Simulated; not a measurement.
Species: Cu18+. Configuration: [Ne] 3s1 (the NIST ground configuration).

All-electron calculation, scalar-relativistic Kohn-Sham, PBE, spin-unpolarised, spherical densities, point nucleus. Program: a radial shooting solver on a logarithmic mesh with Libxc functionals.

Energy parts (eV):
| part | energy |
|---|---|
| total | -40325.345 |
| kinetic | 41002.974 |
| electron-nucleus | -87984.184 |
| Hartree | 7941.833 |
| exchange-correlation | -1285.969 |

Orbitals (lengths in bohr, moments of r in powers of bohr; <r^-3> diverges for s and p1/2):
orbital	occ.	eigenvalue (eV)	<r^-3>	<r>
1s	2	-9552.894	-	0.05211
2s	2	-1729.628	-	0.2315
2p	6	-1590.277	728.7	0.2025
3s	1	-652.6415	-	0.5818

The highest occupied level is 3s at -652.64 eV. Summed over all electrons, <r^2> = 0.8179 bohr^2, which gives a Langevin (diamagnetic) susceptibility term of -0.648 x 10^-6 cm^3/mol.

The run behind this took 0.06 s of wall time on one thread (processor not recorded).
